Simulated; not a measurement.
Q: U IV, 89 electrons, occupied as [Rn] 5f3 (the NIST ground configuration). Method: Dirac Kohn-Sham, BLYP, spin-unpolarised, spherical densities, finite nucleus; open shells fill j = l - 1/2 first; Fermi nuclear charge, rms radius 5.8571 fm; computed with a radial shooting solver on a logarithmic mesh with Libxc functionals. Some entries of the table are withheld. Estimate them.

orbital  occ.  eigenvalue (eV)  <r> (bohr)  r(max) (bohr)
1s1/2       2        -115677.2     0.01366       0.008131
2s1/2       2        -21624.25     0.05655        0.04857
2p1/2       2        -20876.03     0.04576        0.03464
2p3/2       4        -17048.40     0.05599        0.04357
3s1/2       2        -5474.868      0.1472         0.1371
3p1/2       2        -5129.389      0.1382         0.1268
3p3/2       4        -4247.575      0.1566         0.1446
3d3/2       4        -3691.561      0.1351         0.1112
3d5/2       6        -3512.569      0.1405         0.1159
4s1/2       2        -1410.864      0.3201         0.3051
4p1/2       2        -1254.214      0.3183            (1)
4p3/2       4        -1024.318      0.3549            (2)
4d3/2       4        -772.4364      0.3517         0.3231
4d5/2       6        -730.1412      0.3626         0.3331
4f5/2       6        -399.1381      0.3521         0.2834
4f7/2       8        -388.1219      0.3575         0.2877
5s1/2       2        -330.3393      0.6680         0.6344
5p1/2       2        -269.3819      0.6949         0.6527
5p3/2       4        -214.9872      0.7742         0.7246
5d3/2       4        -125.3356      0.8686         0.7841
5d5/2       6        -117.2779      0.8968         0.8078
6s1/2       2         -69.7168       1.470          1.352
6p1/2       2         -51.9811       1.635          1.473
6p3/2       4         -42.8512       1.853          1.663
5f5/2       3         -25.6446       1.409            (3)
5f7/2       0         -24.7774       1.444            (4)
6d3/2       0         -22.6316       2.538          2.181
7s1/2       0         -21.9851       3.303          3.087
6d5/2       0         -21.8383       2.623          2.261
7p1/2       0         -17.5096         (5)          3.524
7p3/2       0         -15.7230         (6)          3.887

A: 
(1) 4p1/2 r(max) (bohr): 0.3009
(2) 4p3/2 r(max) (bohr): 0.3354
(3) 5f5/2 r(max) (bohr): 1.053
(4) 5f7/2 r(max) (bohr): 1.074
(5) 7p1/2 <r> (bohr): 3.762
(6) 7p3/2 <r> (bohr): 4.119

Timing: the run behind this took 0.2 s of wall time on one thread of Arm Neoverse V2. The host was shared with other jobs.
